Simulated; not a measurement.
`NC(F)[SiH2]Cl` + `N[Si](F)(F)Cl` → `F[Si](F)(Cl)N[SiH2]Cl` + `NCF`  (ligand exchange at the Si–C bond)

Calculated with an electronic-structure code (gas phase, PBE0-D4/def2-TZVP geometries, no zero-point term in ΔE). CCSD(T)/CBS is the MP2 limit (def2-TZVPP, def2-QZVPP) plus CCSD(T) − MP2 in def2-TZVPP, frozen cores. This one scheme is used for every species. DFT in def2-TZVPP. B3LYP here is the variant with VWN-RPA as its local correlation; programs differ in this. Each species was taken in one conformer, which may not be the lowest.

```tsv
level	ΔE (kJ/mol)
PBE-D4	-78.2
r2SCAN-D4	-85.3
PBE0-D4	-85.1
B3LYP-D4	-88.7
ωB97M-V	-86.8
r2SCAN	-84.4
CCSD(T)/def2-TZVPP	-92.2
MP2/def2-QZVPP	-94.2
```

(1) What does CCSD(T)/CBS give? (An estimate is asked.)

Largest T1 diagnostic among the species: 0.011.

Answers

(1) The calculation gave: -90.4 kJ/mol. The listed levels differ from it by 12.2, 5.1, 5.3, 1.7, 3.6, 6.0, -1.8, -3.8 kJ/mol.

From PBE to PBE0 (25 % exact exchange), in def2-TZVPP and without D4, ΔE moves by −6.9 kJ/mol. In def2-TZVPP, CCSD(T) changes the Hartree–Fock value by +9.8 kJ/mol (the triples alone add +1.5 kJ/mol) and MP2 changes it by +7.1 kJ/mol. The D4 term adds −3.7 kJ/mol with B3LYP and −2.3 kJ/mol with PBE0; it sums over pairs of atoms, weighted by their polarisabilities, and B3LYP, whose exchange is more repulsive, gets the larger term.

CCSD(T)/CBS has its own doubt, a few kJ/mol and more with outer-core shells, so smaller differences from it don't rank the levels.

Wall-clock times of runs on species here (7 to 10 atoms): PBE-D4/def2-TZVPP single point (4 runs), 1.1 to 3.3 s each on 2 to 4 threads, plus one NVIDIA H100 GPU for one of the runs; PBE0-D4/def2-TZVP vibrational analysis (2 runs), 32 s to 3.3 min each on 2 to 3 threads, plus one NVIDIA H100 GPU for one of the runs. They ran on Arm Neoverse V1 or Arm Neoverse V2 (where recorded). Some hosts and some GPUs were shared, so the times are rough. The program was a development build.
